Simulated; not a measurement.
# PbBrF: molecular dynamics

Launch command:

```bash
dft run input.yaml --threads 2 --pin off --max-ram 2560MiB --backend cpu --events-out ev --progress --plain --runs-dir out
```

The input file (plane waves):

```yaml
crystal:
  lattice:
    - [4.0593, 0.0, 0.0]
    - [-0.014349, -8.436093, 0.0]
    - [0.0, 0.0, 13.476411]
  atoms:
    - { symbol: Pb, position: [0.01263, 0.049038, 0.168553] }
    - { symbol: Pb, position: [0.511453, 0.632179, 0.19178] }
    - { symbol: F, position: [0.999379, 0.791363, 0.243508] }
    - { symbol: F, position: [0.498906, 0.897305, 0.107284] }
    - { symbol: Br, position: [0.986549, 0.630975, 0.022775] }
    - { symbol: Br, position: [0.512186, 0.286903, 0.073868] }
kpoints:
  mp_grid: { grid: [4, 2, 1] }
magnetization:
  spin_polarized: false
scf:
  occupations: { method: cold, width: 0.15 }
hamiltonian:
  pseudopotentials: { kind: paw }
  xc: pbe
basis:
  ecutwfc: 420
md:
  timestep: 1.0
  n_steps: 40
  ensemble: nve
  temperature: 1200.0
  initial_velocities: maxwell_boltzmann
  seed: 768168
```

The trajectory:

```tsv
t (fs)	ΔF (eV)	E_kin (eV)	T (K)	Δconserved (meV)	SCF
0.0	0.000	0.776	1200	0.0	9
2.0	0.022	0.753	1166	0.0	8
4.0	0.044	0.732	1132	0.0	8
6.0	0.065	0.711	1100	0.0	2
8.0	0.084	0.691	1069	0.0	2
10.0	0.102	0.673	1042	0.0	8
12.0	0.118	0.657	1017	0.0	2
14.0	0.133	0.643	995	0.0	2
16.0	0.145	0.631	976	0.0	2
18.0	0.155	0.621	961	0.0	2
20.0	0.163	0.613	948	0.0	8
22.0	0.169	0.606	938	0.0	3
24.0	0.174	0.602	931	0.0	3
26.0	0.177	0.598	925	0.0	2
28.0	0.180	0.596	922	0.0	2
30.0	0.181	0.594	919	0.0	7
32.0	0.182	0.593	918	0.0	2
34.0	0.183	0.592	917	0.0	2
36.0	0.184	0.592	915	0.0	3
38.0	0.185	0.591	914	0.0	2
40.0	0.187	0.589	911	0.0	8
```

Starting velocities (Å/ps):

```xyz
6
Lattice="4.059 0.000 0.000 -0.014 -8.436 0.000 0.000 0.000 13.476" Properties=species:S:1:pos:R:3:velocities:R:3 pbc="T T T" t=0
Pb    0.051   -0.414    2.271   -1.622   -4.064   -0.359
Pb    2.067   -5.333    2.585   -1.247    4.385    1.570
F     4.045   -6.676    3.282    7.093   -6.549    3.215
F     2.012   -7.570    1.446    3.544    7.310   -0.953
Br    3.996   -5.323    0.307   -0.218    0.663   -1.593
Br    2.075   -2.420    0.995    5.128   -1.676   -2.087
```

Frame at 4.0 fs, forces in eV/Å:

```xyz
6
Lattice="4.059 0.000 0.000 -0.014 -8.436 0.000 0.000 0.000 13.476" Properties=species:S:1:pos:R:3:forces:R:3 pbc="T T T" t=4.0
Pb    0.044   -0.430    2.270    0.038    0.291   -0.969
Pb    2.062   -5.316    2.590    0.012   -0.544   -1.767
F     4.074   -6.702    3.296   -0.039    0.128    0.430
F     2.026   -7.542    1.445   -0.023   -0.517    0.854
Br    3.995   -5.320    0.301    0.090   -0.004    0.816
Br    2.095   -2.426    0.988   -0.077    0.646    0.635
```

Frame at 7.0 fs, forces in eV/Å:

```xyz
6
Lattice="4.059 0.000 0.000 -0.014 -8.436 0.000 0.000 0.000 13.476" Properties=species:S:1:pos:R:3:forces:R:3 pbc="T T T" t=7.0
Pb    0.039   -0.442    2.268    0.048    0.406   -0.946
Pb    2.058   -5.303    2.593    0.020   -0.668   -1.772
F     4.095   -6.721    3.310   -0.066    0.173    0.387
F     2.037   -7.525    1.450   -0.015   -0.572    0.854
Br    3.994   -5.318    0.298    0.112    0.007    0.851
Br    2.111   -2.430    0.983   -0.100    0.656    0.625
```

Frame at 11.0 fs, forces in eV/Å:

```xyz
6
Lattice="4.059 0.000 0.000 -0.014 -8.436 0.000 0.000 0.000 13.476" Properties=species:S:1:pos:R:3:forces:R:3 pbc="T T T" t=11.0
Pb    0.033   -0.458    2.265    0.061    0.555   -0.892
Pb    2.053   -5.286    2.597    0.020   -0.821   -1.761
F     4.122   -6.744    3.330   -0.089    0.218    0.328
F     2.051   -7.505    1.461    0.000   -0.627    0.834
Br    3.994   -5.316    0.295    0.141    0.015    0.886
Br    2.131   -2.434    0.977   -0.132    0.660    0.605
```

Frame at 15.0 fs, forces in eV/Å:

```xyz
6
Lattice="4.059 0.000 0.000 -0.014 -8.436 0.000 0.000 0.000 13.476" Properties=species:S:1:pos:R:3:forces:R:3 pbc="T T T" t=15.0
Pb    0.026   -0.473    2.261    0.074    0.701   -0.815
Pb    2.048   -5.270    2.599    0.009   -0.960   -1.730
F     4.149   -6.766    3.354   -0.104    0.251    0.266
F     2.064   -7.490    1.480    0.018   -0.663    0.793
Br    3.994   -5.313    0.294    0.169    0.015    0.911
Br    2.151   -2.437    0.973   -0.167    0.656    0.575
```

Frame at 18.0 fs, forces in eV/Å:

```xyz
6
Lattice="4.059 0.000 0.000 -0.014 -8.436 0.000 0.000 0.000 13.476" Properties=species:S:1:pos:R:3:forces:R:3 pbc="T T T" t=18.0
Pb    0.022   -0.484    2.258    0.086    0.808   -0.744
Pb    2.045   -5.259    2.599   -0.005   -1.057   -1.693
F     4.169   -6.782    3.372   -0.110    0.269    0.216
F     2.075   -7.483    1.498    0.033   -0.679    0.750
Br    3.994   -5.311    0.295    0.190    0.011    0.923
Br    2.165   -2.438    0.970   -0.195    0.647    0.548
```

Frame at 22.0 fs, forces in eV/Å:

```xyz
6
Lattice="4.059 0.000 0.000 -0.014 -8.436 0.000 0.000 0.000 13.476" Properties=species:S:1:pos:R:3:forces:R:3 pbc="T T T" t=22.0
Pb    0.015   -0.498    2.253    0.105    0.945   -0.632
Pb    2.040   -5.244    2.599   -0.027   -1.175   -1.628
F     4.194   -6.800    3.399   -0.113    0.288    0.149
F     2.089   -7.478    1.527    0.053   -0.685    0.678
Br    3.994   -5.308    0.297    0.215   -0.001    0.930
Br    2.185   -2.438    0.968   -0.233    0.627    0.505
```

Frame at 25.0 fs, forces in eV/Å:

```xyz
6
Lattice="4.059 0.000 0.000 -0.014 -8.436 0.000 0.000 0.000 13.476" Properties=species:S:1:pos:R:3:forces:R:3 pbc="T T T" t=25.0
Pb    0.011   -0.509    2.249    0.122    1.044   -0.538
Pb    2.036   -5.234    2.598   -0.047   -1.256   -1.568
F     4.213   -6.812    3.420   -0.113    0.299    0.096
F     2.100   -7.478    1.553    0.068   -0.680    0.614
Br    3.995   -5.306    0.299    0.233   -0.014    0.929
Br    2.199   -2.438    0.966   -0.263    0.606    0.467
```

Frame at 29.0 fs, forces in eV/Å:

```xyz
6
Lattice="4.059 0.000 0.000 -0.014 -8.436 0.000 0.000 0.000 13.476" Properties=species:S:1:pos:R:3:forces:R:3 pbc="T T T" t=29.0
Pb    0.005   -0.522    2.244    0.149    1.167   -0.401
Pb    2.031   -5.221    2.596   -0.074   -1.354   -1.473
F     4.237   -6.826    3.448   -0.111    0.314    0.026
F     2.115   -7.482    1.592    0.086   -0.660    0.517
Br    3.996   -5.304    0.304    0.255   -0.037    0.920
Br    2.217   -2.436    0.965   -0.305    0.569    0.411
```

Frame at 33.0 fs, forces in eV/Å:

```xyz
6
Lattice="4.059 0.000 0.000 -0.014 -8.436 0.000 0.000 0.000 13.476" Properties=species:S:1:pos:R:3:forces:R:3 pbc="T T T" t=33.0
Pb   -0.001   -0.534    2.238    0.182    1.278   -0.253
Pb    2.026   -5.209    2.593   -0.102   -1.440   -1.363
F     4.259   -6.838    3.477   -0.106    0.331   -0.044
F     2.131   -7.492    1.635    0.100   -0.625    0.411
Br    3.998   -5.301    0.311    0.274   -0.065    0.902
Br    2.235   -2.433    0.965   -0.347    0.522    0.347
```

Frame at 36.0 fs, forces in eV/Å:

```xyz
6
Lattice="4.059 0.000 0.000 -0.014 -8.436 0.000 0.000 0.000 13.476" Properties=species:S:1:pos:R:3:forces:R:3 pbc="T T T" t=36.0
Pb   -0.006   -0.542    2.234    0.213    1.350   -0.136
Pb    2.022   -5.200    2.589   -0.124   -1.498   -1.272
F     4.276   -6.845    3.498   -0.101    0.346   -0.096
F     2.143   -7.503    1.669    0.105   -0.589    0.326
Br    3.999   -5.299    0.318    0.287   -0.089    0.882
Br    2.248   -2.431    0.966   -0.380    0.479    0.295
```

Frame at 40.0 fs, forces in eV/Å:

```xyz
6
Lattice="4.059 0.000 0.000 -0.014 -8.436 0.000 0.000 0.000 13.476" Properties=species:S:1:pos:R:3:forces:R:3 pbc="T T T" t=40.0
Pb   -0.012   -0.553    2.228    0.263    1.428    0.026
Pb    2.017   -5.190    2.584   -0.151   -1.563   -1.140
F     4.297   -6.851    3.526   -0.092    0.371   -0.163
F     2.160   -7.522    1.717    0.103   -0.525    0.209
Br    4.002   -5.297    0.328    0.301   -0.124    0.846
Br    2.265   -2.426    0.967   -0.424    0.412    0.222
```

Over 40 fs the atoms moved 0.24 Å in the root mean square, F3 the most (0.39 Å); the mean temperature of the second half was 923 K.

Caveats: stress and pressure are means over slab and vacuum; the k mesh is coarse if the cell is a metal; a short run, far from equilibrium.

It ran for 34 s of wall time on 2 CPU thread(s) of a shared host, from atoms.
